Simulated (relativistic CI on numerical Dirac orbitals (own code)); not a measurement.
# Inner-shell lines of Tc11+

Calculated at this level of theory: Dirac-Coulomb-Breit CI, separate exchange-only KLI orbitals for each configuration, QED by a radiative potential, unscaled Slater integrals (own radial code, finite nucleus).

CI space (outside the closed core 1s2 2s2 3s2 3p6 3d10): 2p6.4s2.4p2, 2p5.4s2.4p2.4d, 2p5.4s2.4p2.5s, 2p5.4s2.4p2.5d, 2p5.4s.4p3.5s, 2p6.4s.4p3. Levels of other configurations are missing.

The table holds the strongest lines. The upper levels have an inner-shell vacancy. Auger decay, open to those above the ionisation limit, is not computed, and radiative decays to configurations outside the model are missing too. Absolute energies can be off by a few tenths of a per cent, and with unscaled integrals term splittings come out 10 to 25 % too wide, so close lines can change order. LS names give the leading component, which can be well under half, for lower levels too. Brackets number the levels in order of energy.

```tsv
E (eV)	Upper	Lower	A (s⁻¹)	gA (s⁻¹)
2725.16	2p5.4s2.4p2.4d 3D°_2 [74]	2p6.4s2.4p2 1D_2 [4]	6.67e+12	3.34e+13
2725.35	2p5.4s2.4p2.4d 1D°_2 [53]	2p6.4s2.4p2 3P_2 [3]	6.65e+12	3.33e+13
2725.60	2p5.4s2.4p2.4d 3D°_2 [49]	2p6.4s2.4p2 3P_1 [2]	1.46e+13	7.31e+13
2725.63	2p5.4s2.4p2.4d 3F°_3 [75]	2p6.4s2.4p2 1D_2 [4]	3.14e+12	2.20e+13
2725.64	2p5.4s2.4p2.4d 3D°_3 [54]	2p6.4s2.4p2 3P_2 [3]	7.55e+12	5.28e+13
2725.69	2p5.4s2.4p2.4d 3D°_1 [36]	2p6.4s2.4p2 3P_0 [1]	7.34e+12	2.20e+13
2726.25	2p5.4s2.4p2.4d 3D°_3 [57]	2p6.4s2.4p2 3P_2 [3]	7.38e+12	5.16e+13
2726.87	2p5.4s2.4p2.4d 1F°_3 [82]	2p6.4s2.4p2 1D_2 [4]	3.87e+12	2.71e+13
2727.36	2p5.4s2.4p2.4d 3D°_3 [86]	2p6.4s2.4p2 1D_2 [4]	1.33e+13	9.31e+13
2727.69	2p5.4s2.4p2.4d 1P°_1 [102]	2p6.4s2.4p2 1S_0 [5]	8.33e+12	2.50e+13
2729.06	2p5.4s2.4p2.4d 3S°_1 [73]	2p6.4s2.4p2 3P_2 [3]	1.11e+13	3.34e+13
2729.32	2p5.4s2.4p2.4d 1P°_1 [107]	2p6.4s2.4p2 1S_0 [5]	7.07e+12	2.12e+13
2732.31	2p5.4s2.4p2.4d 1P°_1 [102]	2p6.4s2.4p2 1D_2 [4]	7.85e+12	2.36e+13
2810.51	2p5.4s2.4p2.5d 3D°_1 [163]	2p6.4s2.4p2 3P_0 [1]	8.50e+12	2.55e+13
2810.75	2p5.4s2.4p2.5d 3S°_1 [195]	2p6.4s2.4p2 3P_1 [2]	8.54e+12	2.56e+13
2810.88	2p5.4s2.4p2.5d 3F°_3 [224]	2p6.4s2.4p2 3P_2 [3]	3.04e+12	2.12e+13
2811.14	2p5.4s2.4p2.5d 3P°_1 [227]	2p6.4s2.4p2 3P_2 [3]	6.54e+12	1.96e+13
2811.15	2p5.4s2.4p2.5d 3P°_2 [229]	2p6.4s2.4p2 3P_2 [3]	7.58e+12	3.79e+13
2811.23	2p5.4s2.4p2.5d 3P°_2 [268]	2p6.4s2.4p2 1D_2 [4]	3.92e+12	1.96e+13
2811.28	2p5.4s2.4p2.5d 3D°_3 [269]	2p6.4s2.4p2 1D_2 [4]	3.00e+12	2.10e+13
2811.33	2p5.4s2.4p2.5d 1F°_3 [231]	2p6.4s2.4p2 3P_2 [3]	3.89e+12	2.72e+13
2811.46	2p5.4s2.4p2.5d 3P°_2 [272]	2p6.4s2.4p2 1D_2 [4]	4.06e+12	2.03e+13
2811.96	2p5.4s2.4p2.5d 1P°_1 [274]	2p6.4s2.4p2 1D_2 [4]	8.67e+12	2.60e+13
2812.16	2p5.4s2.4p2.5d 1P°_1 [297]	2p6.4s2.4p2 1S_0 [5]	8.28e+12	2.48e+13
2838.02	2p5.4s2.4p2.4d 3D°_2 [315]	2p6.4s2.4p2 3P_1 [2]	4.03e+12	2.01e+13
2840.05	2p5.4s2.4p2.4d 3D°_2 [326]	2p6.4s2.4p2 3P_2 [3]	6.62e+12	3.31e+13
2840.32	2p5.4s2.4p2.4d 3D°_3 [329]	2p6.4s2.4p2 3P_2 [3]	7.21e+12	5.05e+13
2840.47	2p5.4s2.4p2.4d 3D°_1 [314]	2p6.4s2.4p2 3P_0 [1]	8.63e+12	2.59e+13
2841.17	2p5.4s2.4p2.4d 3G°_3 [342]	2p6.4s2.4p2 1D_2 [4]	5.42e+12	3.79e+13
2841.71	2p5.4s2.4p2.4d 5D°_1 [327]	2p6.4s2.4p2 3P_1 [2]	7.24e+12	2.17e+13
2844.26	2p5.4s2.4p2.4d 3F°_2 [350]	2p6.4s2.4p2 1D_2 [4]	4.24e+12	2.12e+13
2845.88	2p5.4s2.4p2.4d 3P°_1 [345]	2p6.4s2.4p2 3P_2 [3]	7.08e+12	2.12e+13
2849.35	2p5.4s2.4p2.4d 3D°_1 [367]	2p6.4s2.4p2 1S_0 [5]	7.29e+12	2.19e+13
2851.52	2p5.4s2.4p2.4d 3D°_3 [363]	2p6.4s2.4p2 1D_2 [4]	3.29e+12	2.30e+13
2927.88	2p5.4s2.4p2.5d 1F°_3 [456]	2p6.4s2.4p2 1D_2 [4]	3.09e+12	2.17e+13
```

Time and hardware: the calculation behind this took 1.1 s (wall time) on one thread (processor not recorded).
